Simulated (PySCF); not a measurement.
# Distorted geometries of [Ac(H2O)4]3+

[Ac(H2O)4]3+ (singlet). PySCF 2.14.0, RKS PBE0, Ac Stuttgart RSC 1997 with ECP60, O def2-SVP, H def2-SVP; non-relativistic Hamiltonian with scalar-relativistic core potentials where named; density fitting; no spin-orbit coupling. Relaxed geometry:

```xyz
13

Ac    0.0000    0.0000    0.0000
O     1.4646    1.4120    1.4700
H     1.3821    1.5767    2.4338
H     2.2634    1.9275    1.2257
O    -1.4648   -1.4700    1.4119
H    -2.2628   -1.2259    1.9280
H    -1.3825   -2.4337    1.5765
O     1.4646   -1.4120   -1.4700
H     2.2634   -1.9275   -1.2257
H     1.3821   -1.5767   -2.4338
O    -1.4648    1.4700   -1.4119
H    -1.3825    2.4337   -1.5765
H    -2.2628    1.2259   -1.9280
```

Problem. Order these distorted geometries by energy above the relaxed one, lowest first.
A.
```xyz
13

Ac    0.0529    0.0927    0.0857
O     1.5118    1.3317    1.6058
H     1.5471    1.5561    2.4869
H     2.1865    2.0403    1.1291
O    -1.5811   -1.4632    1.2466
H    -2.4031   -1.2860    1.8566
H    -1.3433   -2.4669    1.6702
O     1.5168   -1.2924   -1.5142
H     2.2814   -2.0090   -1.2833
H     1.3582   -1.5492   -2.4599
O    -1.5520    1.4693   -1.4929
H    -1.3627    2.2979   -1.5122
H    -2.2125    1.2789   -1.8185
```
B.
```xyz
13

Ac    0.0139   -0.1103   -0.0146
O     1.4483    1.4389    1.5624
H     1.2784    1.7544    2.4180
H     2.4014    1.7517    1.1061
O    -1.4177   -1.4198    1.2337
H    -2.3662   -1.0426    1.9991
H    -1.3221   -2.3827    1.3898
O     1.3997   -1.3617   -1.5240
H     2.5248   -2.0016   -1.2179
H     1.4294   -1.9823   -2.3806
O    -1.5598    1.5168   -1.3259
H    -1.5836    2.6131   -1.5190
H    -2.2464    1.2260   -1.7271
```
C.
```xyz
13

Ac    0.1359    0.0092    0.0031
O     1.4843    1.5701    1.5618
H     1.5380    1.6808    2.3869
H     2.2730    1.9560    1.2322
O    -1.3758   -1.3681    1.3090
H    -2.4322   -1.2253    1.8893
H    -1.5543   -2.5994    1.5150
O     1.4478   -1.5530   -1.3039
H     2.2763   -2.0088   -1.2352
H     1.3260   -1.7477   -2.4528
O    -1.5086    1.4103   -1.4567
H    -1.3165    2.5609   -1.5495
H    -2.2937    1.3148   -1.8992
```

Solution. A (3.78 eV), C (4.19 eV), B (4.51 eV).

Problem. Which forces (eV/Å) act in the one that lies 4.19 eV up?

Solution. 
```
Ac   -0.82   0.61   0.26
O    -2.12  -2.75 -11.16
H     0.33   1.51  11.77
H     1.83   1.11  -0.80
O    -5.79  -5.10   3.52
H     4.43   0.13  -2.42
H     1.36   4.95  -1.12
O    -1.52  -0.18  -5.64
H     1.63  -0.90   0.71
H     0.18   0.80   4.53
O     5.41   5.27   2.37
H    -1.02  -4.85   0.22
H    -3.92  -0.60  -2.23
```
Forces carry noise of the integration grid, about 0.01 to 0.03 eV/Å.

No frequency check is given that shows the relaxed geometry to be a minimum.

Run times: 4 timed runs behind this (inputs of 13 atoms) took 19 s to 6.6 min of wall time each, on 4 threads of Intel Xeon Platinum 8259CL (Skylake/Cascade Lake). The hosts were shared with other jobs.
